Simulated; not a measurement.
Harmonic frequencies (cm⁻¹) at PBE0-D4/def2-TZVP from the program: 497, 638, 921, 986, 1087, 1217, 1442, 2681, 3854.

Each molecule was computed in one conformer, which needn't be the lowest.

Task: Which molecule is it?
A. `OBF`
B. `C#CBF`
C. `OBS`
D. `OB(O)Cl`

Result: A.

Wall times of runs on species here: PBE0-D4/def2-TZVP vibrational analysis (4 runs), 20 s to 4 min each. They ran on 2 threads (processor not recorded). Development build of the program.
